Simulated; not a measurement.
Results of a calculation; reference values are marked as such.
Neutral technetium, configuration [Kr] 4d5 5s2.

Level of theory: scalar-relativistic Kohn-Sham, r2SCAN, spin-polarised, spherical densities, finite nucleus; open shells are filled with parallel spins first (spin-orbit coupling, left out, can overturn this in heavy ions); meta-GGA in the generalised Kohn-Sham scheme; Fermi nuclear charge, rms radius 4.4112 fm (a radial shooting solver on a logarithmic mesh with Libxc functionals).

Energy parts (eV):
| part | energy |
|---|---|
| total | -116636.919 |
| kinetic | 120438.721 |
| electron-nucleus | -281093.038 |
| Hartree | 47524.707 |
| exchange-correlation | -3507.310 |

Orbitals (lengths in bohr, moments of r in powers of bohr; r(90%) holds 90 % of the orbital's charge):
| orbital | occ. | eigenvalue (eV) | <1/r> | r(90%) |
|---|---|---|---|---|
| 1s down | 1 | -20912.68 | 44.70 | 0.0614 |
| 1s up | 1 | -20912.66 | 44.70 | 0.0614 |
| 2s up | 1 | -2996.232 | 10.10 | 0.231 |
| 2s down | 1 | -2995.333 | 10.10 | 0.231 |
| 2p up | 3 | -2678.845 | 9.793 | 0.212 |
| 2p down | 3 | -2678.196 | 9.794 | 0.212 |
| 3s up | 1 | -527.0776 | 3.492 | 0.611 |
| 3s down | 1 | -526.8086 | 3.490 | 0.611 |
| 3p up | 3 | -421.9842 | 3.317 | 0.627 |
| 3p down | 3 | -421.6218 | 3.315 | 0.627 |
| 3d up | 5 | -252.5177 | 3.081 | 0.636 |
| 3d down | 5 | -251.7992 | 3.080 | 0.636 |
| 4s up | 1 | -76.8977 | 1.276 | 1.55 |
| 4s down | 1 | -72.8693 | 1.292 | 1.53 |
| 4p up | 3 | -48.3017 | 1.136 | 1.75 |
| 4p down | 3 | -43.8288 | 1.153 | 1.73 |
| 4d up | 5 | -8.4134 | 0.7994 | 2.69 |
| 5s up | 1 | -5.8038 | 0.4113 | 4.66 |
| 5s down | 1 | -4.3438 | 0.3437 | 5.50 |
| 4d down | 0 | -3.8055 | 0.7556 | 3.21 |
| 5p up | 0 | -1.4020 | 0.2979 | 6.69 |
| 5p down | 0 | -1.1141 | 0.2548 | 7.24 |

The highest occupied level is 5s down at -4.344 eV. Summed over all electrons, <r^2> = 59.47 bohr^2, which gives a Langevin (diamagnetic) susceptibility term of -47.1 x 10^-6 cm^3/mol.

Time and hardware: the calculation behind this needed 0.26 s of wall time on one thread (processor not recorded).
